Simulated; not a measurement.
Abstraction of F: C2H2F2Si + SnHF2 → C2H2FSi + SnHF3

Species: C2H2F2Si `C#C[SiH](F)F`, singlet; SnHF2 `[F][SnH][F]`, doublet; C2H2FSi `C#C[SiH]F`, doublet; SnHF3 `[F][SnH]([F])[F]`, singlet. A radical takes F: the energy is the difference in strength between the Si–F bond broken and the Sn–F bond made.

Shapes, held fixed at every level: PBE0-D4/def2-TZVP. Programs: an electronic-structure code. The zero-point and thermal change to 298 K, harmonic and unscaled (PBE0-D4/def2-TZVP), is -2.1 kJ/mol.

```json
{"level": "HF/def2-SVP", "kind": "Hartree–Fock", "ΔH(298 K) (kJ/mol)": "+184.3", "less CCSD(T)/def2-TZVPP": "-5.0", "core time (sum over the molecules)": "–"}
{"level": "SPW92/def2-TZVPP", "kind": "LDA", "ΔH(298 K) (kJ/mol)": "+191.5", "less CCSD(T)/def2-TZVPP": "+2.2", "core time (sum over the molecules)": "11 s"}
{"level": "r2SCAN-D4/def2-TZVPP", "kind": "meta-GGA", "ΔH(298 K) (kJ/mol)": "+185.7", "less CCSD(T)/def2-TZVPP": "-3.6", "core time (sum over the molecules)": "47 s"}
{"level": "r2SCAN0-D4/def2-TZVPP", "kind": "global hybrid", "ΔH(298 K) (kJ/mol)": "+190.4", "less CCSD(T)/def2-TZVPP": "+1.1", "core time (sum over the molecules)": "53 s"}
{"level": "wB97X-V/def2-TZVPP", "kind": "range-separated hybrid", "ΔH(298 K) (kJ/mol)": "+185.0", "less CCSD(T)/def2-TZVPP": "-4.3", "core time (sum over the molecules)": "76 s"}
{"level": "CCSD/def2-SVP", "kind": "coupled cluster or CI", "ΔH(298 K) (kJ/mol)": "+175.2", "less CCSD(T)/def2-TZVPP": "-14.1", "core time (sum over the molecules)": "–"}
{"level": "CCSD(T)/def2-TZVPP", "kind": "coupled cluster or CI", "ΔH(298 K) (kJ/mol)": "+189.3", "less CCSD(T)/def2-TZVPP": "0.0", "core time (sum over the molecules)": "8.6 min"}
```

The highest level, CCSD(T)/def2-TZVPP, gives ΔH(298 K) = +189.3 kJ/mol; the levels span +175.2 to +191.5. The column of differences is taken from that level and isn't an error. No measured value is set beside it here. Spin contamination: C2H2FSi (⟨S²⟩ up to 0.82). Open shells run unrestricted unless RO is named. For atoms past krypton def2 sets carry core potentials with scalar relativity. Correlated rows may include outer-core shells of Sn, which these sets cover unevenly. Core time is wall time times threads, on shared x86 and Arm servers, and rough.

Run times: 28 timed runs behind this (inputs of 4 to 7 atoms) took 0.7 s to 3.1 min of wall time each (median 5.8 s), on 2 threads (processor not recorded), plus one NVIDIA H100 GPU for one of the runs. For example: CCSD(T)/def2-SVP single point (4 runs), 1.9 to 8.5 s each on 2 threads; r2SCAN0-D4/def2-TZVPP single point (4 runs), 2.5 to 13 s each on 2 threads; wB97X-V/def2-TZVPP single point (4 runs), 3.5 to 18 s each on 2 threads; PBE0-D4/def2-TZVP vibrational analysis (4 runs), 41 s to 2.3 min each on 2 threads. Each time covers all that its run computed. Some GPUs were shared, so the times are rough. The program was a development build.
